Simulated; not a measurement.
Species: Ac+. Configuration: [Rn] 7s2 (the NIST ground configuration). Calculated with a radial shooting solver on a logarithmic mesh with Libxc functionals: non-relativistic Kohn-Sham, exchange-only PBE, spin-polarised, spherical densities, point nucleus; relativity is left out, which matters for an element this heavy.

Local quantities along the radius. ELF = 1/(1 + alpha^2) is the electron localisation function; alpha = (tau - tau_W)/tau_unif compares the Pauli kinetic energy density with that of the uniform gas (summed over spins); -r V(r) is the screened charge that the Kohn-Sham potential of spin up presents (atomic units); 4 pi r^2 rho is in e/bohr; r v_xc is r times the local exchange-correlation potential of spin up (hartree bohr).

r (bohr),ELF,alpha,-r V(r),4 pi r^2 rho,r v_xc
0.0005641,0.999,0.02285,88.72,1.838,-0.07849
0.000662,0.999,0.02339,88.67,2.488,-0.08570
0.0007768,0.999,0.02404,88.60,3.357,-0.09405
0.0009116,0.999,0.02482,88.53,4.513,-0.1037
0.00107,0.999,0.02578,88.44,6.042,-0.1148
0.001255,0.999,0.02695,88.34,8.051,-0.1276
0.001473,0.999,0.02840,88.21,10.67,-0.1422
0.001729,0.999,0.03019,88.07,14.03,-0.1589
0.002045,0.999,0.03257,87.89,18.57,-0.1788
0.0024,0.999,0.03548,87.69,24.00,-0.2001
0.002816,0.998,0.03922,87.46,30.70,-0.2240
0.003305,0.998,0.04413,87.19,38.77,-0.2503
0.003879,0.997,0.05068,86.87,48.23,-0.2791
0.004552,0.996,0.05962,86.50,58.97,-0.3101
0.005341,0.995,0.07212,86.07,70.66,-0.3428
0.006268,0.992,0.09010,85.57,82.71,-0.3767
0.007356,0.987,0.1168,84.99,94.26,-0.4106
0.008632,0.976,0.1576,84.32,104.2,-0.4433
0.01013,0.953,0.2220,83.56,111.4,-0.4734
0.01189,0.904,0.3260,82.68,115.0,-0.4993
0.01395,0.804,0.4932,81.68,114.8,-0.5202
0.01637,0.641,0.7479,80.54,111.7,-0.5360
0.01921,0.463,1.076,79.25,108.0,-0.5484
0.02254,0.352,1.356,77.79,106.8,-0.5626
0.02667,0.342,1.387,76.08,111.7,-0.5969
0.0313,0.429,1.154,74.26,123.6,-0.6632
0.03673,0.568,0.8721,72.25,140.2,-0.7483
0.0431,0.678,0.6898,70.02,156.1,-0.8286
0.05058,0.709,0.6408,67.55,164.3,-0.8885
0.05935,0.650,0.7335,64.84,161.1,-0.9211
0.06965,0.513,0.9741,61.89,149.9,-0.9303
0.08174,0.396,1.236,58.73,140.3,-0.9397
0.09592,0.406,1.210,55.38,141.3,-0.9957
0.1126,0.537,0.9287,51.87,151.7,-1.105
0.1321,0.661,0.7169,48.19,158.4,-1.201
0.155,0.663,0.7135,44.37,148.2,-1.234
0.1819,0.503,0.9944,40.44,123.5,-1.196
0.2135,0.328,1.431,36.45,103.1,-1.147
0.2505,0.381,1.274,32.53,102.2,-1.224
0.294,0.600,0.8161,28.71,112.9,-1.392
0.3477,0.724,0.6177,24.87,112.0,-1.481
0.4081,0.676,0.6922,21.49,89.39,-1.431
0.4789,0.451,1.104,18.44,59.34,-1.279
0.562,0.270,1.644,15.69,40.05,-1.140
0.6595,0.402,1.220,13.31,34.61,-1.183
0.7739,0.665,0.7105,11.21,32.94,-1.286
0.9082,0.700,0.6546,9.305,27.11,-1.263
1.066,0.521,0.9586,7.643,18.49,-1.140
1.251,0.309,1.496,6.257,11.86,-1.010
1.468,0.335,1.409,5.158,8.711,-0.9644
1.722,0.590,0.8339,4.315,7.182,-0.9992
2.021,0.733,0.6031,3.592,5.484,-0.9640
2.372,0.609,0.8011,2.974,3.516,-0.8492
2.784,0.278,1.613,2.505,1.984,-0.7372
3.267,0.138,2.503,2.169,1.177,-0.6632
3.833,0.251,1.727,1.935,0.8389,-0.6276
4.535,0.711,0.6374,1.758,0.6147,-0.5995
5.321,0.955,0.2172,1.590,0.3898,-0.5189
6.245,0.994,0.07582,1.497,0.1951,-0.4709
7.328,0.999,0.02732,1.462,0.07417,-0.4549
8.6,1.000,0.01025,1.382,0.02022,-0.3806
10.09,1.000,0.004059,1.248,0.003703,-0.2483
11.84,1.000,0.001656,1.131,0.0004330,-0.1311

On this mesh the ELF has minima near r = 0.027, 0.082, 0.21, 0.56, 1.3, 3.3 bohr, which separate the shells, and maxima near 0.051 (0.71), 0.16 (0.66), 0.35 (0.72), 0.91 (0.70), 2.0 (0.73).

Timing: the run behind this took 0.23 s (wall time) on one thread of Arm Neoverse V2. The host was shared, so the time is rough.
